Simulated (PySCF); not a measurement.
Isomers of C5H8. Isolated molecules, 0 K electronic values unless said otherwise. One relaxed conformer stands for each flexible species; it need not be the lowest. Strings in code marks are SMILES.

The four lowest singlet excitations (Tamm–Dancoff). Calculation: PBE-D3(BJ)/def2-TZVP // B3LYP-D3(BJ)/def2-TZVP run with PySCF. Excitations are Tamm–Dancoff values on a coarser integration grid. The basis has no diffuse functions, so Rydberg states are missing or too high.

| state | energy (eV) | wavelength (nm) | oscillator strength |
|---|---|---|---|
| S1 | 6.53 | 190 | 0.009 |
| S2 | 6.69 | 185 | 0.012 |
| S3 | 6.82 | 182 | 0.009 |
| S4 | 7.15 | 173 | 0.034 |

### Question
Which member gives these states?
(A) `CCC1C=C1` (C–C–C–C torsion 147°)
(B) `C=C/C=C/C` (C–C–C–C torsion 180°)
(C) `C#CC(C)C`
(D) `C[C@@H]1C=CC1`

### Answer
C, `C#CC(C)C`
